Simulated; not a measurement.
Question: All-electron atom: Cf III in [Hg] 5f10 6p5 6d1 (not the ground configuration). Method: Dirac Kohn-Sham, OLYP, spin-unpolarised, spherical densities, finite nucleus; open shells fill j = l - 1/2 first; Fermi nuclear charge, rms radius 5.84 fm (estimated from 0.836 A^(1/3) + 0.57 fm); computed with a radial shooting solver on a logarithmic mesh with Libxc functionals. Some entries of the table are withheld. Estimate them.

orbital  occ.  eigenvalue (Ry)  <r^2> (bohr^2)
1s1/2       2        -9930.482       0.0002182
2s1/2       2        -1902.377        0.003177
2p1/2       2        -1841.184        0.002152
2p3/2       4        -1454.259        0.003309
3s1/2       2        -490.7574         0.02061
3p1/2       2        -462.2253         0.01835
3p3/2       4        -371.5776         0.02439
3d3/2       4        -326.4452         0.01814
3d5/2       6        -308.7385         0.01973
4s1/2       2        -130.3616         0.09424
4p1/2       2        -117.1320         0.09311
4p3/2       4        -92.73012          0.1192
4d3/2       4        -71.73804          0.1165
4d5/2       6        -67.35244          0.1245
4f5/2       6        -39.66588             (1)
4f7/2       8        -38.46242             (2)
5s1/2       2        -30.57768          0.3893
5p1/2       2              (3)          0.4162
5p3/2       4              (4)          0.5337
5d3/2       4        -11.02965             (5)
5d5/2       6        -10.10691             (6)
6s1/2       2         -5.32095           1.889
6p1/2       2         -3.71800           2.345
6p3/2       3         -2.73546           3.245
5f5/2       6         -1.56939           1.604
5f7/2       4         -1.44702           1.723
7s1/2       0         -1.17525           12.50
6d3/2       1         -1.06886           7.644
6d5/2       0         -1.00796           8.532
7p1/2       0              (7)           17.76
7p3/2       0              (8)           22.39

Answer: 
(1) 4f5/2 <r^2> (bohr^2): 0.1139
(2) 4f7/2 <r^2> (bohr^2): 0.1177
(3) 5p1/2 eigenvalue (Ry): -25.17118
(4) 5p3/2 eigenvalue (Ry): -18.96315
(5) 5d3/2 <r^2> (bohr^2): 0.6523
(6) 5d5/2 <r^2> (bohr^2): 0.7014
(7) 7p1/2 eigenvalue (Ry): -0.87940
(8) 7p3/2 eigenvalue (Ry): -0.77281

Run time: the run behind this took 0.25 s (wall time) on one thread of Intel Xeon Platinum 8488C. The host was shared with other jobs, which can slow a run.
